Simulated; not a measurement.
Reaction R1 → 4 P1, each structure at its B3LYP-D3(BJ)/def2-TZVP stationary point, reached from a drawn start (curvature not checked).
P1: H2O (SMILES O), charge 0, multiplicity 1.
R1, H8O4 (SMILES O.O.O.O) (charge 0, multiplicity 1):
```xyz
12

O      1.9212    -0.0570     0.0133
H      1.3479     0.7456    -0.0182
H      2.4897     0.0483     0.7821
O      0.0570     1.9212    -0.0133
H     -0.7456     1.3479     0.0182
H     -0.0483     2.4897    -0.7821
O     -1.9212     0.0570     0.0133
H     -1.3479    -0.7456    -0.0182
H     -2.4897    -0.0483     0.7821
O     -0.0570    -1.9212    -0.0133
H      0.7456    -1.3479     0.0182
H      0.0483    -2.4897    -0.7821
```

P less R. No zero-point or thermal terms. One arrangement of each flexible species, with no search for the lowest. No counterpoise correction.

Correlated levels freeze the cores.

Programs: an electronic-structure code (Gaussian basis) for Hartree–Fock, density functionals and correlated methods. Each number belongs to the level named beside it.

Problem. Predict the reaction energy from BHLYP/def2-TZVPPD.

Solution. 111 kJ/mol

Problem. What reaction energy does wB97X-V/def2-TZVPPD give?

Solution. 116 kJ/mol

Problem. What reaction energy does SCS-MP2/aug-cc-pVQZ give?

Solution. 105 kJ/mol

The program is an electronic-structure code.
